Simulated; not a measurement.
`[CH3][Al]([CH3])[OH]` + `CNC#CCF` → `[CH3][Al]([OH])[CH2]F` + `CC#CNC`  (formal exchange of groups at the Al–C bond)

Program: an electronic-structure code. Geometries: PBE0-D4/def2-TZVP. ΔE: electronic, gas phase. CCSD(T)/CBS is the MP2 limit (def2-TZVPP, def2-QZVPP) plus CCSD(T) − MP2 in def2-TZVPP, frozen cores. Functionals use def2-TZVPP. B3LYP here is the variant with VWN-RPA as its local correlation; programs differ in this. Each species was taken in one conformer, which may not be the lowest.

`[CH3][Al]([CH3])[OH]`:

```xyz
11

C     1.168   -1.359   -0.464
Al   -0.270   -0.236    0.212
C    -0.397    1.688   -0.104
O    -1.455   -1.030    1.145
H     2.151   -0.953   -0.202
H     1.141   -1.417   -1.558
H     1.107   -2.377   -0.075
H     0.099    2.242    0.702
H    -1.431    2.042   -0.142
H     0.095    1.981   -1.036
H    -2.208   -0.579    1.522
```

`CNC#CCF`:

```xyz
12

C     2.238   -0.158   -0.483
N     1.074    0.629   -0.848
C    -0.104    0.352   -0.299
C    -1.174    0.053    0.175
C    -2.453   -0.289    0.738
F    -2.566    0.067    2.080
H     3.062    0.100   -1.149
H     2.008   -1.215   -0.615
H     2.551    0.004    0.554
H     1.248    1.605   -1.031
H    -2.625   -1.369    0.677
H    -3.260    0.221    0.202
```

`[CH3][Al]([OH])[CH2]F`:

Cartesian coordinates in Å:
```
C 1.371 -0.548 1.115
Al -0.326 -0.231 0.238
O -1.729 -0.931 0.896
C -0.513 0.885 -1.395
F 0.743 1.374 -1.786
H 2.159 -0.767 0.389
H 1.694 0.341 1.666
H 1.313 -1.376 1.826
H -2.612 -0.827 0.548
H -1.172 1.750 -1.250
H -0.928 0.330 -2.246
```

`CC#CNC`:

Cartesian coordinates in Å:
```
C -2.145 1.125 0.906
C -0.997 0.614 0.178
C -0.045 0.202 -0.434
N 1.053 -0.221 -1.083
C 1.971 -1.083 -0.358
H -3.079 0.853 0.407
H -2.182 0.703 1.914
H -2.121 2.215 1.001
H 0.875 -0.522 -2.029
H 2.845 -1.275 -0.982
H 1.524 -2.041 -0.065
H 2.303 -0.569 0.545
```

```
         level  ΔE (kJ/mol)
      B3LYP-D4         32.1
MP2/def2-TZVPP         34.4
```

Question: What does CCSD(T)/CBS give? (An estimate is asked.)

Answer: the program gave: +30.5 kJ/mol. The listed levels differ from it by 1.6, 3.9 kJ/mol.

Largest T1 diagnostic among the species: 0.012.

In def2-TZVPP, CCSD(T) changes the Hartree–Fock value by +3.9 kJ/mol (the triples alone add +1.3 kJ/mol) and MP2 changes it by +5.8 kJ/mol.

CCSD(T)/CBS has its own doubt, a few kJ/mol and more with outer-core shells, so smaller differences from it don't rank the levels.

Wall-clock times of runs on species here (11 to 12 atoms): PBE0-D4/def2-TZVPP single point (4 runs), 1.9 to 6.5 s each on 2 to 4 threads; B3LYP-D4/def2-TZVPP single point (4 runs), 3 to 10 s each on 2 to 4 threads; MP2/def2-QZVPP single point (4 runs), 18 to 44 s each on 2 to 4 threads; PBE0-D4/def2-TZVP relaxation (4 runs), 26 s to 2 min each on 2 to 4 threads; CCSD(T)/def2-TZVPP single point (4 runs), 95 s to 4.1 min each on 2 to 4 threads; PBE0-D4/def2-TZVP vibrational analysis, 4.7 min on 2 threads. They ran on Arm Neoverse V2 or Intel Xeon Platinum 8259CL (where recorded). Some hosts were shared with other jobs. The program was a development build.
